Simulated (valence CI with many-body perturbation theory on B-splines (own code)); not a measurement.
# Level structure of Fr XLVI

Calculated by relativistic CI+MBPT: six valence electrons over a frozen Dirac-Fock core [Kr], a basis of 7 s, 7 p, 8 d, 6 f, 4 g, 1 h functions for each j, with the one-electron correlation potential Σ1, the two-electron term Σ2, the three-electron term Σ3, Breit, model QED; selected CI, second order for the rest, scaled by the run's own slope (own B-spline code, finite nucleus).

The last digits are not significant, and no measured levels were compared; by estimate large intervals hold to a few tenths of a per cent, small ones and those within an open d or f shell to about a per cent. Among the levels kept, up to 690 cm⁻¹ of a level comes from second order outside the variational space, and about a tenth of that is noise between levels of different J, which matters for small intervals. The list stops below the first excitations out of the core. Only levels of the ground parity were solved; by the run's estimate the other parity begins above the list, which can be wrong where configurations are misplaced.

Levels 1 to 33 of 33, with energies above the lowest level, (4d3/2^4 4d5/2^2) J=4. "Leading %" is the weight of the configuration and term that name the level; weights of strongly mixed levels are sums over their largest components and can fall short, so below about 35 % the name and the second component can differ from the true leading terms, or belong to a minority configuration. In the jj column 3d3/2^4 stands for four electrons in 3d with j = 3/2. Lifetimes count E1, E2, E3, M1 and M2 decay at the calculated energies, and are blank where another channel may lead or the interval is too uncertain; long ones can be off by a factor of two.

```
No.  Configuration  Term  J  E (cm⁻¹)  Leading %      g  Lifetime              Leading jj
  1            4d6    3F  4         0         41  1.233            4d3/2^4 4d5/2^2 (98 %)
  2            4d6    3P  2     28774         38  1.251     158 s  4d3/2^4 4d5/2^2 (98 %)
  3            4d6    3P  0    101350         56           415 ms  4d3/2^4 4d5/2^2 (95 %)
  4            4d6    5D  3    308130         59  1.336   1.33 μs  4d3/2^3 4d5/2^3 (98 %)
  5            4d6    5D  4    313450         46  1.185   1.49 μs  4d3/2^3 4d5/2^3 (98 %)
  6            4d6    5D  1    326890         44  1.252   1.17 μs  4d3/2^3 4d5/2^3 (98 %)
  7            4d6    3G  5    346360         61  1.130   6.61 μs  4d3/2^3 4d5/2^3 (99 %)
  8            4d6    3H  6    349130         65  1.102   21.4 ms  4d3/2^3 4d5/2^3 (99 %)
  9            4d6    3F  2    370800         47  0.994   2.24 μs  4d3/2^3 4d5/2^3 (98 %)
 10            4d6    3D  3    377570         32  1.065   3.49 μs  4d3/2^3 4d5/2^3 (98 %)
 11            4d6    3P  0    407550         61           109 μs  4d3/2^3 4d5/2^3 (94 %)
 12            4d6    3P  1    428110         69  1.246   3.02 μs  4d3/2^3 4d5/2^3 (98 %)
 13            4d6    1G  4    431940         46  1.052   63.6 μs  4d3/2^3 4d5/2^3 (97 %)
 14            4d6    3D  2    433110         29  1.122   13.7 μs  4d3/2^3 4d5/2^3 (95 %)
 15            4d6    3F  3    437070         57  1.061   5.32 μs  4d3/2^3 4d5/2^3 (99 %)
 16            4d6    5D  2    639680         64  1.433    626 ns  4d3/2^2 4d5/2^4 (98 %)
 17            4d6    5D  0    650860         65           562 ns  4d3/2^2 4d5/2^4 (98 %)
 18            4d6    3H  4    665550         42  1.104    785 ns  4d3/2^2 4d5/2^4 (99 %)
 19            4d6    5D  3    674480         33  1.203    837 ns  4d3/2^2 4d5/2^4 (96 %)
 20            4d6    3H  5    683620         61  1.091   1.36 μs  4d3/2^2 4d5/2^4 (99 %)
 21            4d6    1I  6    699150         65  1.052   2.28 μs  4d3/2^2 4d5/2^4 (99 %)
 22            4d6    3F  3    706810         43  0.983   1.22 μs  4d3/2^2 4d5/2^4 (98 %)
 23            4d6    3D  1    711070         51  0.984    991 ns  4d3/2^2 4d5/2^4 (97 %)
 24            4d6    1G  4    724540         49  1.044   1.60 μs  4d3/2^2 4d5/2^4 (98 %)
 25            4d6    3F  2    727270         35  1.050   1.41 μs  4d3/2^2 4d5/2^4 (97 %)
 26            4d6    3F  2    772470         64  0.898    898 ns  4d3/2^2 4d5/2^4 (98 %)
 27            4d6    3F  4    790470         61  1.157   1.44 μs  4d3/2^2 4d5/2^4 (98 %)
 28            4d6    1D  2    853340         75  1.029   1.60 μs  4d3/2^2 4d5/2^4 (97 %)
 29            4d6    1S  0    921150         78          1.15 μs  4d3/2^2 4d5/2^4 (96 %)
 30            4d6    3P  1    999630         59  1.495    384 ns    4d3/2 4d5/2^5 (99 %)
 31            4d6    1G  4   1050300         36  1.033    566 ns    4d3/2 4d5/2^5 (98 %)
 32            4d6    3P  2   1069300         29  1.174    590 ns    4d3/2 4d5/2^5 (97 %)
 33            4d6    3F  3   1077500         37  1.066    625 ns    4d3/2 4d5/2^5 (98 %)
```

The ionisation energy to 4d5 2D_5/2 of the next ion comes out as 2385.6 eV (NIST: 2384 ± 4 eV (theoretical)). All 33 levels together are meant to be complete up to 1349500 cm⁻¹.

Time and hardware: the calculation behind this took 19 min of wall time on one thread of Intel Xeon at 2.3 GHz. The host was shared with other jobs.
